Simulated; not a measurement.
`CN1BC1[SiH3]` + `C[NH][AlH][OH]` → `C[NH][AlH][O][SiH3]` + `CN1BC1`  (ligand exchange at the Si–C bond)

Calculated with an electronic-structure code (gas phase, PBE0-D4/def2-TZVP geometries, no zero-point term in ΔE). CCSD(T)/CBS adds triple-zeta CCSD(T) − MP2 to the extrapolated MP2 energy (def2 sets, frozen cores). DFT in def2-TZVPP. B3LYP here is the variant with VWN-RPA as its local correlation; programs differ in this. One conformer a species, not always the lowest.

`CN1BC1[SiH3]`:

```xyz
13

C     1.496    1.174   -0.355
N     0.945   -0.004    0.216
B     0.764   -1.001    1.087
C    -0.161   -0.905   -0.185
Si   -1.920   -0.295   -0.100
H     0.733    1.954   -0.454
H     2.301    1.549    0.280
H     1.900    0.971   -1.353
H     1.134   -1.500    2.094
H     0.070   -1.561   -1.031
H    -2.280    0.624   -1.220
H    -2.857   -1.451   -0.154
H    -2.127    0.446    1.176
```

`C[NH][AlH][OH]`:

Z-matrix (Å, degrees):
```
C
N 1 1.446
H 1 1.097 2 112.5
H 1 1.093 2 110.1 3 119.1
H 1 1.097 2 112.6 3 -121.8
Al 2 1.768 1 129.8 3 -119.4
H 2 1.009 1 111.9 3 60.6
O 6 1.696 2 121.8 1 -0.0
H 6 1.573 2 119.8 1 179.9
H 8 0.954 6 125.8 2 -0.2
```

`C[NH][AlH][O][SiH3]`:

Cartesian coordinates in Å:
```
C -0.597 1.959 0.244
N 0.727 1.638 -0.248
Al 1.444 0.054 -0.533
O 0.520 -1.319 -0.211
Si -0.581 -2.439 0.184
H -1.155 1.040 0.436
H -1.178 2.546 -0.477
H -0.567 2.522 1.185
H 1.273 2.465 -0.438
H 2.914 -0.075 -1.076
H -1.851 -1.795 0.624
H -0.875 -3.307 -0.987
H -0.076 -3.289 1.295
```

`CN1BC1`:

```xyz
10

C     1.063   -0.806    0.405
N    -0.082    0.017    0.227
B    -1.179    0.713    0.554
C    -0.706    0.656   -0.934
H     0.975   -1.728   -0.180
H     1.970   -0.287    0.078
H     1.170   -1.069    1.459
H    -1.887    1.039    1.446
H    -1.174   -0.010   -1.661
H    -0.151    1.476   -1.393
```

(1) Is it downhill or uphill in electronic energy at CCSD(T)/CBS, and by how much? (Estimate.)

(2) What do these levels give: PBE-D4, r2SCAN-D4, B3LYP-D4, ωB97M-V, r2SCAN, B3LYP, HF/def2-TZVPP, MP2/def2-TZVPP, SCS-MP2/def2-TZVPP, CCSD/def2-TZVPP, MP2/def2-QZVPP, CCSD/CBS(def2)? (An estimate is asked.)

Largest T1 diagnostic among the species: 0.013.

Results:

(1) The calculation gave: Downhill: ΔE = -116.0 kJ/mol.

(2) The calculation gave: PBE-D4 -101.3, r2SCAN-D4 -115.2, B3LYP-D4 -118.7, ωB97M-V -115.8, r2SCAN -115.5, B3LYP -121.6, HF/def2-TZVPP -143.7, MP2/def2-TZVPP -117.5, SCS-MP2/def2-TZVPP -122.9, CCSD/def2-TZVPP -121.8, MP2/def2-QZVPP -117.3, CCSD/CBS(def2) -120.4 kJ/mol.

From PBE to PBE0 (25 % exact exchange), in def2-TZVPP and without D4, ΔE moves by −7.5 kJ/mol. In def2-TZVPP, CCSD(T) changes the Hartree–Fock value by +26.3 kJ/mol (the triples alone add +4.4 kJ/mol) and MP2 changes it by +26.2 kJ/mol.

Wall times of runs on species here (10 to 13 atoms): PBE-D4/def2-TZVPP single point (4 runs), 2.3 to 3.5 s each; B3LYP-D4/def2-TZVPP single point (4 runs), 3.4 to 7 s each; B97M-V/def2-TZVPP single point (3 runs), 8 to 11 s each; wB97M-V/def2-TZVPP single point (4 runs), 10 to 16 s each; MP2/def2-QZVPP single point (4 runs), 21 to 32 s each; PBE0-D4/def2-TZVP vibrational analysis (3 runs), 1.7 to 2.5 min each. They ran on 2 to 4 threads of Arm Neoverse V1 or Arm Neoverse V2. The hosts were shared with other jobs. The program was a development build.
